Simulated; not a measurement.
Species: Nd+. Configuration: [Kr] 4d10 4f6 5p6 6s1 (not the ground configuration). Calculated with a radial shooting solver on a logarithmic mesh with Libxc functionals: Dirac Kohn-Sham, PBE, spin-unpolarised, spherical densities, point nucleus; open shells fill j = l - 1/2 first.

Unscreened Slater integrals over Kohn-Sham orbitals (hartree). Large and small components are both included. Empty in this configuration: 5s1/2.

integral,value
"F0(4f5/2,4f5/2)",0.78705
"F2(4f5/2,4f5/2)",0.34663
"F4(4f5/2,4f5/2)",0.21264
"F0(4f5/2,6s1/2)",0.28989
"G3(4f5/2,6s1/2)",0.018426
"F0(4f5/2,5p3/2)",0.57819
"F2(4f5/2,5p3/2)",0.21949
"G2(4f5/2,5p3/2)",0.14123
"G4(4f5/2,5p3/2)",0.10302
"F0(4f5/2,5p1/2)",0.60070
"G2(4f5/2,5p1/2)",0.15510
"F0(4f5/2,5s1/2)",0.65282
"G3(4f5/2,5s1/2)",0.15270
"F0(6s1/2,6s1/2)",0.22683
"F0(6s1/2,5p3/2)",0.28004
"G1(6s1/2,5p3/2)",0.024162
"F0(6s1/2,5p1/2)",0.28174
"G1(6s1/2,5p1/2)",0.020823
"F0(6s1/2,5s1/2)",0.28538
"G0(6s1/2,5s1/2)",0.012538
"F0(5p3/2,5p3/2)",0.50966
"F2(5p3/2,5p3/2)",0.27448
"F0(5p3/2,5p1/2)",0.52249
"G2(5p3/2,5p1/2)",0.27929
"F0(5p3/2,5s1/2)",0.55007
"G1(5p3/2,5s1/2)",0.36212
"F0(5p1/2,5p1/2)",0.53665
"F0(5p1/2,5s1/2)",0.56729
"G1(5p1/2,5s1/2)",0.38705
"F0(5s1/2,5s1/2)",0.60505

Run time: the run behind this took 0.18 s of wall time on one thread of Arm Neoverse V2. The host was shared with other jobs, which can slow a run.
